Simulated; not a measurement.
Coupled-cluster diagnostics for Cu(NCMe)(OMe) (C₃H₆CuNO).

Geometry of the singlet (r2SCAN-D4/def2-SVP):

Cartesian coordinates in Å:
```
C -1.786 -0.993 -0.625
C -3.127 -1.473 -0.879
C 3.020 1.586 0.983
Cu 0.938 0.009 -0.092
N -0.705 -0.604 -0.423
O 2.596 0.547 0.179
H -3.110 -2.246 -1.663
H -3.774 -0.648 -1.214
H -3.559 -1.910 0.036
H 2.611 2.584 0.693
H 4.127 1.689 0.941
H 2.768 1.458 2.063
```

Correlated methods freeze 14 core orbitals.

Question: Estimate the CCSD(T) correlation energy, the shares of MP2 and (T), T1 and the reference's ⟨S²⟩ for: charge 0, singlet, own geometry in def2-SVP; and the rough time on 4 threads of AMD EPYC 9R14 on a shared host.

Answer: 
| state | basis | correlation (eV) | MP2 share (%) | (T) share (%) | T1 | ⟨S²⟩ (pure) | wall time |
| --- | --- | --- | --- | --- | --- | --- | --- |
| charge 0, singlet, own geometry | def2-SVP | -30.883 | 96.8 | 3.8 | 0.024 | 0.00 (0.00) | 13 s |
Customary marks for T1 are 0.02 (closed shells), 0.045 (open shells) and about 0.05 (3d metals). T1 exceeds 0.02 in 1 of 1 rows and 0.045 in 0; the higher it lies, the less the single-reference result can be trusted.
